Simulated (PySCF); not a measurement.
Gas-phase reaction: Br2 + 2 CF3 ⇌ 2 CF3Br

Method: PySCF energies plus ideal-gas RRHO corrections (1 bar). † marks an energy on the PBE0/def2-TZVP geometry and frequencies. CCSD(T) freezes the core. Open shells (unrestricted): CF3 (multiplicity 2); the rest are closed-shell singlets. B3LYP is the form with VWN-RPA correlation. Br: all electrons, no relativistic terms. CCSD(T) isn't extrapolated to the basis-set limit; its ΔH°(298 K) is -385.7 kJ in def2-SVP and -399.3 kJ in def2-TZVPP. The harmonic model lacks anharmonicity and excited electronic states, which grow with temperature; levels with a mode under 35 cm⁻¹ are left out.

ΔH° and ΔS° at 298 K: B3LYP/def2-TZVP† -354 kJ, -179 J/K; CCSD(T)/def2-SVP† -386 kJ, -179 J/K; HF/def2-TZVP† -257 kJ, -179 J/K; PBE/def2-TZVP† -375 kJ, -179 J/K.

Problem. With the heat capacities included, give log10 K (1 bar) at 600, 800, 1400, 1800, 2500 K from B3LYP/def2-TZVP†, CCSD(T)/def2-SVP†, HF/def2-TZVP†, PBE/def2-TZVP†.

Solution. 
| T (K) | B3LYP/def2-TZVP† | CCSD(T)/def2-SVP† | HF/def2-TZVP† | PBE/def2-TZVP† |
|---|---|---|---|---|
| 600 | 21.6 | 24.3 | 13.1 | 23.4 |
| 800 | 13.9 | 16.0 | 7.5 | 15.3 |
| 1400 | 4.2 | 5.4 | 0.6 | 5.0 |
| 1800 | 1.4 | 2.3 | -1.4 | 2.0 |
| 2500 | -1.3 | -0.7 | -3.4 | -0.9 |
